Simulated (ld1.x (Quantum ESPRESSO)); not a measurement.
Logarithmic derivatives: U, RRKJ

| Property | Result |
| --- | --- |
| Element | uranium (U) |
| Generator | ld1.x (Quantum ESPRESSO) 7.5 |
| Type | norm-conserving RRKJ (Kleinman–Bylander form) |
| Functional | PBEsol |
| Relativity | scalar-relativistic |
| Frozen core | [Xe] 4f14 5d10 |
| Valence charge | 14 |
| Reference configuration | 5f3 6s2 6p6 6d1 7s1.5 7p0.5 |
| Partial waves | 6p (bound): rc 2.30 bohr; 6d (bound): rc 2.85 bohr; 5f (bound): rc 1.50 bohr; 6s (bound): rc 1.90 bohr |
| Local potential | the s channel |
| Core correction | a·sin(br)/r model core inside 0.90 bohr |
| rho0 | 0.001 |

Occupied shells without a wave of their own: 7p, 7s. They enter only through the test configuration that unscreens the potential, and ld1.x also counts them in the model core charge.

The phase is arctan(r·u′/u) with u = r·R(r), unwrapped; energies in Ry, scanned from -6 to 5 Ry. A pole is an energy at which the radial function vanishes at the test radius. The pseudo phase is shifted by a multiple of π to meet the all-electron one at the reference energy, and phase errors are pseudo minus all-electron; the curves can meet again beyond the range given. Levels narrower than the energy grid can be missing from the lists of poles.

Task: For each channel, where are the poles, and over which energies does the pseudopotential scatter like the atom?

Result:

```
channel  radius (bohr)  reference energy (Ry)  poles, all-electron  poles, pseudo  unbroken range about the reference energy with phases within 0.05 rad  phase error 1 Ry above the reference energy (rad)
      s           3.11                  -3.58          -3.53, 2.16    -3.53, 1.66                                                             below -0.7                                             -0.001
      p           3.11                  -1.76          -1.56, 3.87    -1.56, 3.46                                                              below 0.5                                             -0.002
      d           3.11                  -0.21                 0.72           0.71                                                              below 2.4                                             -0.003
      f           3.11                  -0.30          -0.20, 3.66    -0.20, 3.68                                                        the whole range                                             -0.001
```

The potential misses its own reference levels by up to 0.3 eV. ld1.x takes every shell without a wave as core, so the model core holds the 7p, 7s electrons as well and exchange and correlation see them twice. This cancels in the reference configuration, but the file is broken for other ones, and its errors say nothing about a proper core correction.

Phases in the d channel:

```json
{"E (Ry)": "-6.00", "all-electron": "1.435", "pseudo": "1.435"}
{"E (Ry)": "-5.48", "all-electron": "1.429", "pseudo": "1.428"}
{"E (Ry)": "-4.96", "all-electron": "1.421", "pseudo": "1.420"}
{"E (Ry)": "-4.44", "all-electron": "1.411", "pseudo": "1.411"}
{"E (Ry)": "-3.92", "all-electron": "1.399", "pseudo": "1.399"}
{"E (Ry)": "-3.40", "all-electron": "1.384", "pseudo": "1.384"}
{"E (Ry)": "-2.88", "all-electron": "1.365", "pseudo": "1.365"}
{"E (Ry)": "-2.36", "all-electron": "1.337", "pseudo": "1.337"}
{"E (Ry)": "-1.84", "all-electron": "1.294", "pseudo": "1.294"}
{"E (Ry)": "-1.32", "all-electron": "1.214", "pseudo": "1.213"}
{"E (Ry)": "-0.80", "all-electron": "0.993", "pseudo": "0.992"}
{"E (Ry)": "-0.28", "all-electron": "-0.341", "pseudo": "-0.341"}
{"E (Ry)": "0.24", "all-electron": "-1.383", "pseudo": "-1.384"}
{"E (Ry)": "0.76", "all-electron": "-1.580", "pseudo": "-1.583"}
{"E (Ry)": "1.28", "all-electron": "-1.680", "pseudo": "-1.685"}
{"E (Ry)": "1.80", "all-electron": "-1.774", "pseudo": "-1.787"}
{"E (Ry)": "2.32", "all-electron": "-1.918", "pseudo": "-1.962"}
{"E (Ry)": "2.84", "all-electron": "-2.308", "pseudo": "-2.560"}
{"E (Ry)": "3.36", "all-electron": "-3.647", "pseudo": "-4.027"}
{"E (Ry)": "3.88", "all-electron": "-4.327", "pseudo": "-4.442"}
{"E (Ry)": "4.40", "all-electron": "-4.514", "pseudo": "-4.576"}
{"E (Ry)": "4.92", "all-electron": "-4.599", "pseudo": "-4.645"}
```

Cost: the calculation behind this took 5.4 s of wall time on one thread (processor not recorded).
